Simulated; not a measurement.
Es IV, configuration [Rn] 5f10. All-electron calculation, scalar-relativistic Kohn-Sham, r2SCAN, spin-polarised, spherical densities, finite nucleus; open shells are filled with parallel spins first (spin-orbit coupling, left out, can overturn this in heavy ions); meta-GGA in the generalised Kohn-Sham scheme; Fermi nuclear charge, rms radius 5.85 fm (estimated from 0.836 A^(1/3) + 0.57 fm). Program: a radial shooting solver on a logarithmic mesh with Libxc functionals.

Unscreened Slater integrals over Kohn-Sham orbitals (hartree). They are taken over the spin-up orbitals.

F0(5f,5f): 0.84373
F2(5f,5f): 0.41946
F4(5f,5f): 0.27412
F6(5f,5f): 0.20137
F0(5f,6p): 0.65667
F2(5f,6p): 0.28587
G2(5f,6p): 0.17988
G4(5f,6p): 0.13418
F0(5f,6s): 0.75894
G3(5f,6s): 0.23117
F0(6p,6p): 0.57708
F2(6p,6p): 0.31649
F0(6p,6s): 0.63078
G1(6p,6s): 0.38882
F0(6s,6s): 0.71163

Derived for the open shells (J is the average intra-shell exchange parameter used in DFT+U). 5f: F4/F2 = 0.654, F6/F2 = 0.480, J = (286 F2 + 195 F4 + 250 F6)/6435 = 0.03477 hartree.

The run behind this took 0.27 s on one thread (processor not recorded).
